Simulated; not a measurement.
Reactions of CH$_{6}$AlClSSi (`[SiH3][CH](Cl)[AlH][SH]`).

Gas-phase electronic energies from the program, PBE0-D4/def2-TZVP geometries. CCSD(T)/CBS adds triple-zeta CCSD(T) − MP2 to the extrapolated MP2 energy (def2 sets, frozen cores). This one scheme is used for every species, atoms too. No spin–orbit coupling; open shells (•) take unrestricted orbitals. Spin–orbit coupling would lower the free atoms: a little for Al, C, Cl, S, Si. Elements past krypton have def2 core potentials. Bonds to I are less sure, by a few kJ/mol each and by 10 to 20 or more in all where they break to atoms, as the def2 sets lack core-valence functions. Each species was taken in one conformer, which may not be the lowest. Close contacts that the SMILES don't draw, and that count in the energies: Al···Cl 2.52 Å in `[SiH3][CH](Cl)[AlH][SH]`.

**Question.** Order these by ΔE at CCSD(T)/CBS, lowest first. (Estimate.)
A. `[SiH3][CH](Cl)[AlH][SH]` + HI → `[SiH3]C(Cl)I` + `[AlH2][SH]`
B. `[SiH3][CH](Cl)[AlH][SH]` + HCl → `[SiH3]C(Cl)Cl` + `[AlH2][SH]`
C. `[SiH3][CH](Cl)[AlH][SH]` → Al• + C• + Cl• + 6 H• + S• + Si•
D. `[SiH3][CH](Cl)[AlH][SH]` + `O[SiH2]S` → `[SH][AlH][SH]` + `O[SiH2]C([SiH3])Cl`
E. `[SiH3][CH](Cl)[AlH][SH]` + NH₃ → `[NH2][AlH][CH]([SiH3])Cl` + H₂S

**Answer.** D (-39.7 kJ/mol), E (+30.0 kJ/mol), A (+64.7 kJ/mol), B (+92.2 kJ/mol), C (+3381.5 kJ/mol).

Largest T1 diagnostic: 0.018, for Al•.

Wall-clock times of runs on species here (2 to 12 atoms): PBE0-D4/def2-TZVP relaxation (12 runs), 0.6 to 62 s each; PBE0-D4/def2-TZVP vibrational analysis (10 runs), 1.5 s to 4 min each. They ran on 2 to 4 threads of various AMD EPYC, Arm Neoverse and Intel Xeon processors (where recorded). Some hosts were shared with other jobs. The program was a development build.
